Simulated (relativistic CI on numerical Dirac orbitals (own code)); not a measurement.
# Bh⁷⁷⁺: computed level list

Calculated at this level of theory: Dirac-Coulomb-Breit CI, KLI orbitals optimised for each configuration, model QED (radiative potential, 1s self-energy scaled to tabulated hydrogen-like ionisation energies), unscaled Slater integrals (own radial code, finite nucleus).

Configurations in the expansion (outside the closed core [Ar]): 3d¹⁰4s², 3d¹⁰4s4p, 3d¹⁰4p², 3d¹⁰4s4d, 3d¹⁰4s4f, 3d¹⁰4d², 3d¹⁰4p4d, 3d¹⁰4f², 3d¹⁰4p4f, 3d¹⁰4d4f, 3d¹⁰4s5s, 3d¹⁰4s5p, 3d¹⁰4s5d, 3d¹⁰4s5f, 3d¹⁰4s5g, 3d¹⁰4s6s, 3d⁹4s²4p, 3d¹⁰4s6p, 3d¹⁰4s6d, 3d¹⁰4s6f, 3d⁹4s²4d, 3d¹⁰4s7s, 3d⁹4s²4f, 3d⁹4s²5s, 3d⁹4s²5p, 3d⁹4s²5d. Double excitations out of closed p, d and f shells are left out; levels of such configurations are missing from the list, as are those of other unlisted configurations, and high levels can miss mixing partners. These lack a partner that the ground configuration has and come out too high: 3d⁹4s²4p, 3d⁹4s²4d, 3d⁹4s²4f, 3d⁹4s²5s, 3d⁹4s²5p.

```tsv
No.	Configuration	Term	J	E (10³ cm⁻¹)	%	Next component (%)	Lifetime (s)
1	3d¹⁰4s²	¹S	0	0.0	100		
2	3d¹⁰4s4p	³P°	0	1399.6	100		
3	3d¹⁰4s4p	³P°	1	1515.0	69	31 ¹P°	1.62e-11
4	3d¹⁰4p²	³P	0	3172.4	67	32 ¹S	3.14e-12
5	3d¹⁰4s4p	³P°	2	7405.3	100		4.36e-10
6	3d¹⁰4s4p	¹P°	1	7628.2	69	31 ³P°	4.74e-14
7	3d¹⁰4p²	³P	1	9073.3	100		6.25e-14
8	3d¹⁰4p²	¹D	2	9088.8	63	32 ³P	1.08e-13
9	3d¹⁰4s4d	³D	1	9674.3	100		5.24e-14
10	3d¹⁰4s4d	³D	2	9751.9	66	30 ¹D	3.97e-14
11	3d¹⁰4s4d	³D	3	10793.5	100		5.66e-13
12	3d¹⁰4s4d	¹D	2	10908.4	66	33 ³D	4.22e-13
13	3d¹⁰4p4d	³F°	2	11144.4	75	20 ¹D°	5.43e-12
14	3d¹⁰4p4d	³D°	1	11393.3	51	32 ¹P°	3.97e-14
15	3d¹⁰4p4d	³P°	2	12402.1	48	35 ³D°	5.30e-13
16	3d¹⁰4p4d	³F°	3	12412.7	46	30 ¹F°	6.45e-13
17	3d¹⁰4s4f	³F°	2	13084.6	100		7.31e-13
18	3d¹⁰4s4f	³F°	3	13107.3	68	32 ¹F°	9.01e-13
19	3d¹⁰4s4f	³F°	4	13433.6	100		1.70e-12
20	3d¹⁰4s4f	¹F°	3	13504.2	66	32 ³F°	1.40e-12
21	3d¹⁰4p4f	³G	3	14620.8	73	19 ¹F	7.14e-13
22	3d¹⁰4p4f	³F	2	14709.8	45	32 ¹D	5.70e-13
23	3d¹⁰4p4f	³D	3	15023.8	54	30 ³F	1.29e-12
24	3d¹⁰4p4f	³G	4	15039.0	42	32 ¹G	1.61e-12
25	3d¹⁰4p²	³P	2	15107.0	65	34 ¹D	3.21e-14
26	3d¹⁰4p²	¹S	0	15221.9	67	32 ³P	3.29e-14
27	3d¹⁰4p4d	³D°	2	17248.1	52	23 ¹D°	2.92e-14
28	3d¹⁰4p4d	³P°	0	17292.0	100		2.94e-14
29	3d¹⁰4p4d	³P°	1	17309.3	57	38 ³D°	2.93e-14
30	3d¹⁰4p4d	³F°	3	17316.7	51	37 ¹F°	2.95e-14
31	3d¹⁰4p4d	³F°	4	18270.8	100		6.53e-14
32	3d¹⁰4p4d	³P°	2	18355.4	44	44 ¹D°	5.94e-14
33	3d¹⁰4p4d	³D°	3	18499.0	66	33 ¹F°	5.44e-14
34	3d¹⁰4p4d	¹P°	1	18550.9	62	26 ³P°	5.65e-14
35	3d¹⁰4d²	³F	2	19449.6	70	26 ¹D	2.69e-14
36	3d¹⁰4d²	³P	0	19583.5	64	36 ¹S	2.72e-14
37	3d¹⁰4d²	³F	3	20501.6	71	15 3d¹⁰4p4f ³F	5.47e-14
38	3d¹⁰4d²	¹G	4	20503.1	48	21 3d¹⁰4p4f ³G	5.87e-14
39	3d¹⁰4d²	³P	2	20566.5	36	22 ¹D	5.23e-14
40	3d¹⁰4d²	³P	1	20629.7	100		4.88e-14
41	3d¹⁰4p4f	³F	3	20655.4	31	28 3d¹⁰4d² ³F	5.45e-14
42	3d¹⁰4p4f	³D	2	20696.0	36	35 ³F	5.47e-14
43	3d¹⁰4p4f	³D	1	20703.4	100		5.76e-14
44	3d¹⁰4p4f	³G	4	20789.3	36	26 3d¹⁰4d² ¹G	5.52e-14
45	3d¹⁰4p4f	³G	5	20986.6	100		6.64e-14
46	3d¹⁰4p4f	³D	3	20997.7	43	38 ¹F	6.12e-14
47	3d¹⁰4p4f	³F	4	21009.1	53	37 ¹G	6.68e-14
48	3d¹⁰4p4f	¹D	2	21109.1	57	35 ³D	6.01e-14
49	3d¹⁰4d²	³F	4	21720.8	72	24 ¹G	2.38e-13
50	3d¹⁰4d²	¹D	2	21754.4	48	44 ³P	2.63e-13
51	3d¹⁰4d²	¹S	0	21874.9	64	36 ³P	2.76e-13
52	3d¹⁰4s5s	³S	1	22696.6	100		1.08e-14
53	3d¹⁰4d4f	³H°	4	22720.1	83	15 ¹G°	5.57e-14
54	3d¹⁰4d4f	³F°	2	22781.3	59	33 ¹D°	5.10e-14
55	3d¹⁰4s5s	¹S	0	22799.7	100		1.16e-14
56	3d¹⁰4d4f	³G°	3	22885.5	72	21 ¹F°	4.93e-14
57	3d¹⁰4d4f	³D°	1	22970.7	44	34 ¹P°	4.84e-14
58	3d¹⁰4d4f	³G°	4	23144.0	38	30 ¹G°	5.37e-14
59	3d¹⁰4d4f	³F°	3	23190.6	50	34 ³D°	5.20e-14
60	3d¹⁰4d4f	³H°	5	23205.5	66	23 ¹H°	5.76e-14
61	3d¹⁰4d4f	³P°	2	23247.7	55	32 ³D°	5.06e-14
62	3d¹⁰4s5p	³P°	0	23500.7	100		2.69e-14
63	3d¹⁰4s5p	³P°	1	23512.3	67	33 ¹P°	1.48e-14
64	3d¹⁰4d4f	³G°	4	23923.8	58	28 ¹G°	3.22e-13
65	3d¹⁰4d4f	³F°	3	23950.5	44	21 ³G°	3.11e-13
66	3d¹⁰4d4f	³D°	2	23964.6	50	31 ³F°	3.25e-13
67	3d¹⁰4d4f	¹H°	5	24018.2	44	34 ³H°	2.92e-13
68	3d¹⁰4d4f	³P°	1	24031.0	56	42 ³D°	3.18e-13
69	3d¹⁰4d4f	³P°	0	24037.3	100		3.21e-13
70	3d¹⁰4d4f	³H°	6	24205.2	100		6.38e-13
```

Energies count from the lowest computed level; ° marks odd parity; lifetimes are radiative, by E1, M1, E2, M2, E3 decay to levels of this space only; some are left blank where a channel outside the calculation adds to the decay or the decay crosses a small, uncertain gap.

The mean weight of the leading LS term, summed over parents, in these 70 levels is 68 %, and that of the leading jj configuration (from the same eigenvectors) 96 %, so jj coupling describes them better and the LS labels are nominal.

At this charge energies of transitions that change n are usually good to better than 1 %, and those within a shell (Δn = 0) to a few per cent.

LS names give the leading component of a level, which can be under half, so a name can repeat, a term be missing and a line seem to break the LS rules.

Time and hardware: the calculation behind this took 1.6 s on one thread of Intel Xeon 6975P-C (Granite Rapids). The host was shared with other jobs.
